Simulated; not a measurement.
Consider the ligand exchange at the Si–C bond: `C[SiH2]C(=O)O` + `BN[SiH3]` → `BN([SiH3])[SiH2]C` + `O=CO`.

Isolated molecules relaxed with PBE0-D4/def2-TZVP; ΔE leaves out vibrations. CCSD(T)/CBS adds triple-zeta CCSD(T) − MP2 to the extrapolated MP2 energy (def2 sets, frozen cores). This one scheme is used for every species. DFT in def2-TZVPP. Each species was taken in one conformer, which may not be the lowest.

```json
{"species": "`C[SiH2]C(=O)O`", "LDA (SPW92) energy (Eh)": "-516.91342"}
{"species": "`BN[SiH3]`", "LDA (SPW92) energy (Eh)": "-370.83352"}
{"species": "`BN([SiH3])[SiH2]C`", "LDA (SPW92) energy (Eh)": "-699.34407"}
{"species": "`O=CO`", "LDA (SPW92) energy (Eh)": "-188.42035"}
```

(1) Work out ΔE.

Largest T1 diagnostic among the species: 0.016.

Answers

(1) ΔE = (-699.34407) + (-188.42035) − (-516.91342) − (-370.83352) = -0.01748 Eh = -45.9 kJ/mol. CCSD(T)/CBS gives -57.2 kJ/mol.

From r2SCAN to r2SCAN0 (25 % exact exchange), in def2-TZVPP and without D4, ΔE moves by −4.3 kJ/mol. Leaving LDA and LC-ωPBE aside and taking each functional with its dispersion term where it has one, the values, not all of them listed here, spread over 15.2 kJ/mol, from BHLYP-D4 to PBE-D4. LDA lies −5.5 kJ/mol from PBE without D4. The D4 term adds −9.3 kJ/mol with B3LYP and −5.3 kJ/mol with PBE0; it sums over pairs of atoms, weighted by their polarisabilities, and B3LYP, whose exchange is more repulsive, gets the larger term.

B3LYP here is the variant with VWN-RPA as its local correlation; programs differ in this.

Wall times of runs on species here (5 to 15 atoms): PBE-D4/def2-TZVPP single point (4 runs), 1.1 to 3.4 s each on 2 to 4 threads, plus one NVIDIA H100 GPU for one of the runs; PBE0-D4/def2-TZVP vibrational analysis (4 runs), 32 s to 2.3 min each on 2 to 4 threads, plus one NVIDIA H100 GPU for one of the runs. They ran on various AMD EPYC and Arm Neoverse processors. The hosts and some GPUs were shared with other jobs. The program was a development build.
